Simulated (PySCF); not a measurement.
## Nuclear quadrupole coupling in `CP([SiH3])c1ccco1`

C5H9OPSi.
Cartesian coordinates in Å at the GFN2-xTB level; atoms count from 1:
```
atom  x, y, z in Å
C1    -1.5833    1.3774   -0.9480
P2    -1.1089    0.7891    0.7428
Si3   -2.0090   -1.2703    0.7120
C4     0.5878    0.3025    0.3902
C5     1.5016    0.6597   -0.5642
C6     2.7005   -0.0120   -0.2274
C7     2.4357   -0.7129    0.9061
O8     1.1613   -0.5256    1.2922
H9    -1.1156    2.3433   -1.1312
H10   -2.6630    1.5055   -0.9742
H11   -1.2778    0.6712   -1.7174
H12   -1.5364   -1.9670    1.9042
H13   -1.6486   -2.0365   -0.4877
H14   -3.4615   -1.0881    0.7420
H15    1.3414    1.3103   -1.3996
H16    3.6293    0.0264   -0.7597
H17    3.0395   -1.3607    1.5101
```

Field gradients from the PBE0/pcSseg-1 density (PySCF, non-relativistic), principal values in atomic units, ordered |Vxx| ≤ |Vyy| ≤ |Vzz|:

| atom | Vxx | Vyy | Vzz |
| --- | --- | --- | --- |
| O8 | -0.6841 | -0.7680 | 1.4521 |

Find the asymmetry η = (Vxx − Vyy)/Vzz and the couplings χ = eQV/h (234.96 MHz × Q in barn × V in au), with Q(17O) = −0.0256 b.

```tsv
atom	environment	nucleus	η	χzz (MHz)	χxx (MHz)	χyy (MHz)
O8	furan-type oxygen	17O	0.06	-8.73	4.11	4.62
```

The tensor is traceless: Vxx + Vyy + Vzz = 0.

What is Vzz at O8 in SI units (1 au = 9.71736 × 10²¹ V/m²)?

1.4521 au = 14.110 × 10²¹ V/m².

Were the hydrogens deuterons (Q(2H) = 0.00286 b), χzz would run from 108 kHz (H13) to 235 kHz (H15 and H16).

One conformer (not necessarily the lowest) at the GFN2-xTB geometry, without solvent, vibrations or thermal averaging. GFN2-xTB bond lengths can be off by several hundredths of an ångström, more for odd bonds, and the gradients follow them. With a basis this small, the couplings can be 20 % off.

These values come from a run that also computed NMR shieldings. Hardware: an Arm Neoverse V2 with one thread, shared host with 96 logical CPUs at a one-minute load of 17. Cost: 26 s of wall time, 0.86 GiB resident at most.
